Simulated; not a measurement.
Reactions of `C[SiH]1[SiH2]CS1`.

Isolated molecules relaxed with PBE0-D4/def2-TZVP; ΔE leaves out vibrations. CCSD(T)/CBS is the MP2 limit (def2-TZVPP, def2-QZVPP) plus CCSD(T) − MP2 in def2-TZVPP, frozen cores. This one scheme is used for every species. Functionals use def2-TZVPP. Triplets are unrestricted, without spin–orbit coupling. One conformer a species, not always the lowest.

| reaction | CCSD(T)/CBS(def2) (kJ/mol) |
| --- | --- |
| `C[SiH]1[SiH2]CS1` + H₂ → `C1[SiH2][SiH2]S1` + CH₄ | -22 |
| `C[SiH]1[SiH2]CS1` + NH₃ → `N[SiH]1[SiH2]CS1` + CH₄ | -62 |
| `C[SiH]1[SiH2]CS1` → `[SiH3][SiH2]CC=S` | 152 |
| `C[SiH]1[SiH2]CS1` + `OB(O)F` → `F[SiH]1[SiH2]CS1` + `CB(O)O` | ? |
| `C[SiH]1[SiH2]CS1` → `C1[SiH2][SiH2]S1` + `[CH2]` (triplet) | 481 |

Fill in the missing values. (Best estimate.)

The calculation gave: `C[SiH]1[SiH2]CS1` + `OB(O)F` → `F[SiH]1[SiH2]CS1` + `CB(O)O`: +10.4 kJ/mol.

Largest T1 diagnostic: 0.016, for `[SiH3][SiH2]CC=S`.

Wall-clock times of runs on species here: MP2/def2-QZVPP single point (6 runs), 6 to 52 s each. They ran on 2 to 4 threads of various AMD EPYC, Arm Neoverse and Intel Xeon processors (where recorded). Some shared hosts; development build.
